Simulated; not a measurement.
Gd2+, 62 electrons, occupied as [Xe] 4f7 5f1 (not the ground configuration). Calculated with a radial shooting solver on a logarithmic mesh with Libxc functionals: scalar-relativistic Kohn-Sham, PBE, spin-polarised, spherical densities, finite nucleus; open shells are filled with parallel spins first (spin-orbit coupling, left out, can overturn this in heavy ions); Fermi nuclear charge, rms radius 5.1569 fm.

Radial electron density D(r) = 4 pi r^2 rho(r):

```
   r/bohr * D(r) (the largest magnitude, 114, reaches the edge; | marks zero)
 0.003841 |              *
 0.004507 |                 *
 0.005289 |                     *
 0.006207 |                         *
 0.007284 |                             *
 0.008548 |                                 *
  0.01003 |                                    *
  0.01177 |                                       *
  0.01381 |                                        *
  0.01621 |                                        *
  0.01902 |                                       *
  0.02232 |                                     *
   0.0262 |                                    *
  0.03074 |                                    *
  0.03579 |                                     *
    0.042 |                                          *
  0.04929 |                                               *
  0.05784 |                                                    *
  0.06788 |                                                      *
  0.07965 |                                                    *
  0.09347 |                                               *
   0.1097 |                                          *
   0.1287 |                                        *
   0.1511 |                                           *
   0.1773 |                                               *
    0.208 |                                              *
   0.2441 |                                       *
   0.2865 |                            *
   0.3362 |                    *
   0.3945 |                    *
   0.4593 |                      *
    0.539 |                       *
   0.6325 |                    *
   0.7422 |              *
    0.871 |         *
    1.022 |      *
      1.2 |     *
    1.408 |    *
    1.652 |  *
    1.939 | *
    2.275 |*
     2.67 *
    3.133 *
    3.676 *
    4.314 *
    5.063 *
    5.894 *
    6.917 *
    8.117 *
    9.525 *
    11.18 *
    13.12 *
    15.39 *
```

D(r) has 5 maxima, at r = 0.0151, 0.0673, 0.189, 0.518, 5.10 bohr, and minima at 0.0291, 0.124, 0.370, 3.77 bohr, inside which lie 1.94, 11.13, 29.29, 61.15 electrons.

The calculation behind this took 0.29 s on one thread (processor not recorded).
